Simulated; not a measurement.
The gradient vanishes at this geometry of ZnHCl.

```xyz
3

Zn     0.1960     0.0000    -0.0120
H      1.7127     0.0000    -0.1087
Cl    -1.9088     0.0000     0.1208
```
Charge 0, spin multiplicity 1.

**Question.** Minimum or saddle, according to PBE-D3(BJ)/def2-TZVP, restricted as run?

**Answer.** Minimum. Vibrational wavenumbers (cm⁻¹): 412, 444, 444, 1953. The finite-difference Hessian keeps the D3 coordination weights fixed.
